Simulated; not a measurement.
Ge(iPr)H3 (C₃H₁₀Ge). The state is a singlet with charge 0. Geometry PBE-D4/def2-SVP.

```xyz
14

C     0.429   -0.012   -0.203
C    -0.320    0.635   -1.374
C     0.199   -1.528   -0.133
Ge   -0.060    0.855    1.518
H     1.519    0.180   -0.323
H    -0.122    1.724   -1.449
H    -1.419    0.502   -1.276
H    -0.022    0.174   -2.342
H     0.509   -2.022   -1.080
H     0.769   -2.002    0.692
H    -0.875   -1.767    0.023
H     0.182    2.390    1.449
H     0.777    0.266    2.688
H    -1.567    0.604    1.812
```

Another isomer (singlet) lies 0.72 eV lower at PBE0-D4/def2-TZVP; other spin states weren't run for this one.

Task: Estimate the orbital energies around the gap (eV) with HF/STO-3G, PBE-D4/def2-TZVP, r2SCAN-D4/def2-TZVP, PBE0-D4/def2-SVP, PBE0-D4/def2-TZVP.

Result: 
```
orbital  HF/STO-3G  PBE-D4/def2-TZVP  r2SCAN-D4/def2-TZVP  PBE0-D4/def2-SVP  PBE0-D4/def2-TZVP
 HOMO−9     -17.27            -12.93               -13.47            -14.65             -14.72
 HOMO−8     -15.52            -11.02               -11.45            -12.62             -12.65
 HOMO−7     -14.63            -10.37               -10.78            -11.90             -11.94
 HOMO−6     -14.11             -9.94               -10.32            -11.45             -11.47
 HOMO−5     -13.50             -9.28                -9.66            -10.75             -10.79
 HOMO−4     -11.95             -8.35                -8.67             -9.74              -9.75
 HOMO−3     -11.94             -8.34                -8.66             -9.70              -9.73
 HOMO−2     -10.80             -7.88                -8.22             -9.14              -9.17
 HOMO−1     -10.74             -7.81                -8.14             -9.07              -9.11
   HOMO      -9.12             -6.70                -6.94             -7.88              -7.88
   LUMO      12.52             -0.08                 0.42              1.14               0.71
 LUMO+1      13.68              0.59                 1.05              1.85               1.49
 LUMO+2      13.83              0.80                 1.22              1.94               1.65
 LUMO+3      13.92              0.84                 1.23              2.28               1.68
 LUMO+4      16.67              1.35                 2.01              2.70               2.19
 LUMO+5      17.95              1.57                 2.34              3.06               2.40
```

Run times: 5 timed runs behind this (inputs of 14 atoms) needed 0.2 to 4.3 s of wall time each (median 2.5 s), on 4 threads of Arm Neoverse V1. For example: PBE0-D4/def2-SVP single point, 1.7 s; PBE-D4/def2-TZVP single point, 2.5 s; PBE0-D4/def2-TZVP single point, 3.4 s; r2SCAN-D4/def2-TZVP single point, 4.3 s. Launch command: `dft run in.yaml --threads 4 --pin off --events-out ev --progress --plain --max-ram 4787MiB`. Each time covers all that its run computed. The hosts were shared, so the times are rough. The program was a development build.
